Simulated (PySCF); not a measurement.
## NMR parameters of In(NH2Me)Et3

In(NH2Me)Et3, C7H20InN, point group C1.

Bonds: In1-N2, In1-C9, In1-C16, In1-C23, N2-C3, C9-C10, C16-C17, C23-C24. N2 carries H4, H5; C3 carries H6, H7, H8; C9 carries H11, H12; C10 carries H13, H14, H15; C16 carries H18, H19; C17 carries H20, H21, H22; C23 carries H25, H26; C24 carries H27, H28, H29.

GIAO calculations in PySCF 2.14.0 with density-fitted response routines on the PBE0-D3(BJ)/def2-SVP structure: isolated species, scalar relativity only through the core potential, equivalent atoms averaged; basis pcSseg-1 (def2-TZVP on In).

Problem. Give the isotropic shieldings (ppm) with PBE0, wB97X-D.

Solution. 
```json
{"atoms": "N2", "environment": "nitrogen bonded to C, In, 2 H", "PBE0": "238.3", "wB97X-D": "239.5"}
{"atoms": "C3", "environment": "carbon bonded to N, 3 H", "PBE0": "155.9", "wB97X-D": "155.6"}
{"atoms": "C10/C17/C24", "environment": "carbon bonded to C, 3 H", "PBE0": "169.9", "wB97X-D": "170.2"}
{"atoms": "C9/C16/C23", "environment": "carbon bonded to C, In, 2 H", "PBE0": "183.2", "wB97X-D": "185.1"}
{"atoms": "H6/H7/H8", "environment": "hydrogen on a carbon bonded to N", "PBE0": "28.88", "wB97X-D": "28.99"}
{"atoms": "H13/H14/H15/H20/H21/H22/H27/H28/H29", "environment": "hydrogen on a carbon bonded to C", "PBE0": "30.09", "wB97X-D": "30.24"}
{"atoms": "H4/H5", "environment": "hydrogen on a nitrogen bonded to C, In", "PBE0": "30.23", "wB97X-D": "30.38"}
{"atoms": "H11/H12/H18/H19/H25/H26", "environment": "hydrogen on a carbon bonded to C, In", "PBE0": "30.90", "wB97X-D": "31.10"}
{"atoms": "HOMO–LUMO gap (eV)", "environment": "–", "PBE0": "6.06", "wB97X-D": "9.52"}
```

Problem. And the chemical shifts, against references computed in the same way?

Solution. 
```json
{"atoms": "N2", "nucleus, reference": "¹⁵N, NH3", "PBE0": "27.4", "wB97X-D": "24.4"}
{"atoms": "C3", "nucleus, reference": "¹³C, TMS", "PBE0": "28.5", "wB97X-D": "28.9"}
{"atoms": "C10/C17/C24", "nucleus, reference": "¹³C, TMS", "PBE0": "14.5", "wB97X-D": "14.3"}
{"atoms": "C9/C16/C23", "nucleus, reference": "¹³C, TMS", "PBE0": "1.2", "wB97X-D": "-0.6"}
{"atoms": "H6/H7/H8", "nucleus, reference": "¹H, TMS", "PBE0": "2.39", "wB97X-D": "2.39"}
{"atoms": "H13/H14/H15/H20/H21/H22/H27/H28/H29", "nucleus, reference": "¹H, TMS", "PBE0": "1.18", "wB97X-D": "1.14"}
{"atoms": "H4/H5", "nucleus, reference": "¹H, TMS", "PBE0": "1.04", "wB97X-D": "1.00"}
{"atoms": "H11/H12/H18/H19/H25/H26", "nucleus, reference": "¹H, TMS", "PBE0": "0.36", "wB97X-D": "0.28"}
```

Problem. Which part of the shielding of N2 depends on the functional?

Solution. Diamagnetic: PBE0 325, wB97X-D 325 ppm; paramagnetic: PBE0 -87, wB97X-D -86 ppm.

In is described by an effective core potential, so it has no shielding of its own here; spin–orbit effects on the atoms bonded to it, which can be large, are absent, and the values of these neighbours are rough. Experimental scales use liquid or dissolved standards, which lie at an offset from isolated NH3 (liquid NH3: subtract about 20 ppm).

Wall-clock times with 29 atoms in the input: PBE0/pcSseg-1 In:def2-TZVP NMR shielding, 49 s; wB97X-D/pcSseg-1 In:def2-TZVP NMR shielding, 50 s. They ran on 2 threads of Intel Xeon 6975P-C. The times give a sense of scale, and aren't a controlled comparison. The hosts were shared, so the times are rough.
